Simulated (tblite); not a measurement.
Level: GFN2-xTB in tblite, geometry and Hessian alike; calculated harmonic values, unscaled, isolated species. Errors from tens to a few hundred cm⁻¹ against measured bands are possible. Modes of hydrogen on silicon can be 10 to 20 % off. One conformer each. Open shells enter through the occupations alone, without spin polarisation, and single modes of such species can be off by tens of per cent. Thermal functions are those of the rigid rotor and harmonic oscillator, without mixing of conformers.

Problem. Order these by their heat capacity Cp at 298.15 K, highest first (cal/(mol K)).
A. `CSC1=C(F)[C@H](F)[SiH2]C1`
B. `COC1=COC[CH]C1` [radical]
C. `FC1=C[C@@H](F)[SiH2]CCS1`
D. `C=C(OC)[C](C)C=O` [radical]
E. `FC[C@@H]1C[Si@@H](F)CC1=S`
F. `C=CCCCC([O])=O` [radical]

Solution. A (41.6), C (40.4), E (38.3), D (35.3), F (34.0), B (33.0).

| SMILES | atoms | mass (u) | symmetry number | modes under 300 cm⁻¹ | ZPE (kcal/mol) | S translation (cal/(mol K)) | S rotation | S vibration | S spin | S | Cp |
| --- | --- | --- | --- | --- | --- | --- | --- | --- | --- | --- | --- |
| CSC1=C(F)[C@H](F)[SiH2]C1 | 17 | 166.01 | 1 | 8 | 71.8 | 41.3 | 30.1 | 32.3 | 0.0 | 103.7 | 41.6 |
| FC1=C[C@@H](F)[SiH2]CCS1 | 17 | 166.01 | 1 | 7 | 72.5 | 41.3 | 30.1 | 27.3 | 0.0 | 98.7 | 40.4 |
| FC[C@@H]1C[Si@@H](F)CC1=S | 17 | 166.01 | 1 | 7 | 75.3 | 41.3 | 30.1 | 28.9 | 0.0 | 100.3 | 38.3 |
| C=C(OC)[C](C)C=O | 17 | 113.06 | 1 | 7 | 83.9 | 40.1 | 28.4 | 25.4 | 1.4 | 95.3 | 35.3 |
| C=CCCCC([O])=O | 17 | 113.06 | 1 | 6 | 84.8 | 40.1 | 28.5 | 28.1 | 1.4 | 98.1 | 34.0 |
| COC1=COC[CH]C1 | 17 | 113.06 | 1 | 6 | 84.6 | 40.1 | 28.1 | 22.2 | 1.4 | 91.8 | 33.0 |

Entropies and Cp are for 298.15 K and 1 bar.

Timing: 6 timed runs behind this (GFN2-xTB harmonic vibrations; inputs of 17 atoms) took 0.41 to 1.3 s of wall time each (median 0.91 s), on one thread of various Arm Neoverse processors. The hosts were shared, so the times are rough.
